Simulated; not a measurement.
Reactions of `F[SiH]([SiH3])P`.

Isolated molecules relaxed with PBE0-D4/def2-TZVP; ΔE leaves out vibrations. CBS: MP2 limit from def2 TZ/QZ plus the TZ coupled-cluster correction, frozen cores. This one scheme is used for every species. Functionals use def2-TZVPP. Elements past krypton have def2 core potentials. For Se, Te outer-core shells are correlated without core-valence functions, which leaves a few kJ/mol of doubt a bond. Scalar relativity is left out up to krypton. Each species was taken in one conformer, which may not be the lowest.

```
                                                             reaction  CCSD(T)/CBS(def2) (eV)
 `F[SiH]([SiH3])P` + `CC1C[SiH2]1` → `[SiH3]CC1C[SiH2]1` + `F[SiH2]P`                    0.06
         `F[SiH]([SiH3])P` + `NB[SeH]` → `[SiH3]NB[SeH]` + `F[SiH2]P`                   -0.46
               `F[SiH]([SiH3])P` + `CNCF` → `FCNC[SiH3]` + `F[SiH2]P`                       ?
          `F[SiH]([SiH3])P` + silanol → `F[SiH]([SiH3])O[SiH3]` + PH₃                   -1.07
              `F[SiH]([SiH3])P` + `OC=S` → `F[SiH]([SiH3])OC=S` + PH₃                   -0.74
                 `F[SiH]([SiH3])P` + CH₃NH₂ → `CNP` + `F[SiH2][SiH3]`                    0.51
                `F[SiH]([SiH3])P` + H₂Te → `P[TeH]` + `F[SiH2][SiH3]`                   -0.09
           `F[SiH]([SiH3])P` + `CB(C)N` → `CB(C)N[SiH3]` + `F[SiH2]P`                       ?
`F[SiH]([SiH3])P` + `C[O][Zn][OH]` → `C[O][Zn][O][SiH3]` + `F[SiH2]P`                   -1.12
                `F[SiH]([SiH3])P` + H₂Se → `P[SeH]` + `F[SiH2][SiH3]`                       ?
```

(1) Fill in the missing values. (Estimate.)

Largest T1 diagnostic: 0.018, for `OC=S`.

Results:

(1) Computed: `F[SiH]([SiH3])P` + `CNCF` → `FCNC[SiH3]` + `F[SiH2]P`: +0.14 eV; `F[SiH]([SiH3])P` + `CB(C)N` → `CB(C)N[SiH3]` + `F[SiH2]P`: -0.42 eV; `F[SiH]([SiH3])P` + H₂Se → `P[SeH]` + `F[SiH2][SiH3]`: +0.09 eV.

Wall-clock times of runs on species here (3 to 15 atoms): PBE0-D4/def2-TZVPP single point (24 runs), 0.25 to 6 s each on 2 to 4 threads, plus one NVIDIA H100 GPU for one of the runs; PBE0-D4/def2-TZVP vibrational analysis (23 runs), 1.5 s to 6.8 min each on 2 to 4 threads, plus one NVIDIA H100 GPU for one of the runs. They ran on various AMD EPYC, Arm Neoverse and Intel Xeon processors (where recorded). Some hosts and some GPUs were shared, and the program was a development build.
